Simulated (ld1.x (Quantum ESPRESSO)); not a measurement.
Building the TM potential for nitrogen (PBE, non-relativistic).

```
Element                 : nitrogen (N)
Generator               : ld1.x (Quantum ESPRESSO) 7.5
Type                    : norm-conserving Troullier–Martins (Kleinman–Bylander form)
Functional              : PBE
Relativity              : non-relativistic
Frozen core             : [He]
Valence charge          : 5
Reference configuration : 2s2 2p3
Partial waves           : 2s (bound): rc 0.70 bohr; 2p (bound): rc 2.45 bohr; 3d channel at 0.05 Ry: rc 2.35 bohr
Local potential         : all-electron potential smoothed inside 1.50 bohr (lloc = -2)
Core correction         : none
```

All-electron outer shells of the reference configuration (PBE, non-relativistic, ld1.x):

| shell | level (eV) | outermost node (bohr) | outermost maximum (bohr) |
| --- | --- | --- | --- |
| 2s | -18.56 | 0.32 | 1.02 |
| 2p | -7.10 | – | 0.98 |

Calculated quality:

```
Cutoffs needed           : 140 Ry and 300 Ry (the cutoffs (Ry, on a coarse ladder) from which the occupation-weighted sum of valence levels, in a spherical-Bessel basis at the reference potential, stays within 10 and 1 mRy of its value at 400 Ry)
Ghost test               : no extra level below or beside the all-electron valence levels (s, p, d, f tested) (spherical-Bessel basis up to 400 Ry, 20 bohr box)
Largest excitation error : +3684 meV (all-electron minus pseudo) for 2s2 2p0, out of 7 test configurations
```

Generation and tests took about 0.83 s on one core of a shared server CPU.
